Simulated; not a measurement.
Reactions of C2H8B2O, SMILES `BCCBO`.

Isolated molecules relaxed with PBE0-D4/def2-TZVP; ΔE leaves out vibrations. CCSD(T)/CBS adds triple-zeta CCSD(T) − MP2 to the extrapolated MP2 energy (def2 sets, frozen cores). This one scheme is used for every species. Functionals use def2-TZVPP. Elements past krypton have def2 core potentials. For Ga, Sb, Se outer-core shells are correlated without core-valence functions, which leaves a few kJ/mol of doubt a bond. Scalar relativity is left out up to krypton. Each species was taken in one conformer, which may not be the lowest. Close contacts that the SMILES don't draw, and that count in the energies: O···B 1.75 Å in `BC(C)=O`.

```tsv
reaction	CCSD(T)/CBS(def2) (kJ/mol)
`BCCBO` + `[CH3][SbH2]` → `[BH2][SbH][CH3]` + `CCBO`	?
`BCCBO` + `CC=O` → `BC(C)=O` + `CCBO`	?
`BCCBO` + `C[SiH2]N[SiH3]` → `BN([SiH3])[SiH2]C` + `CCBO`	-132
`BCCBO` + `CNCF` → `BN(C)CF` + `CCBO`	-148
`BCCBO` + `[GaH3]` → `B[CH2][GaH2]` + `CBO`	-94
`BCCBO` + HCl → `BCCCl` + `BO`	53
`BCCBO` + `CC(O)[SeH]` → `B[Se]C(C)O` + `CCBO`	-116
`BCCBO` + `C[SiH2]N` → `BCN[SiH2]C` + `CBO`	21
`BCCBO` + HCl → `OBCCl` + `BC`	?
`BCCBO` + H–F → `OBCF` + `BC`	49
```

**Question.** Fill in the missing values. (Estimate.)

**Answer.** The calculation gave: `BCCBO` + `[CH3][SbH2]` → `[BH2][SbH][CH3]` + `CCBO`: -12.4 kJ/mol; `BCCBO` + `CC=O` → `BC(C)=O` + `CCBO`: -4.7 kJ/mol; `BCCBO` + HCl → `OBCCl` + `BC`: -3.5 kJ/mol.

Largest T1 diagnostic: 0.017, for `BC(C)=O`.

Wall times of runs on species here (2 to 15 atoms): PBE0-D4/def2-TZVPP single point (24 runs), 0.15 to 5.5 s each on 2 to 4 threads, plus one NVIDIA H100 GPU for one of the runs; PBE0-D4/def2-TZVP vibrational analysis (19 runs), 1.2 s to 4 min each on 2 to 4 threads, plus one NVIDIA H100 GPU for one of the runs. They ran on various AMD EPYC, Arm Neoverse and Intel Xeon processors (where recorded). Some hosts and some GPUs were shared, and the program was a development build.
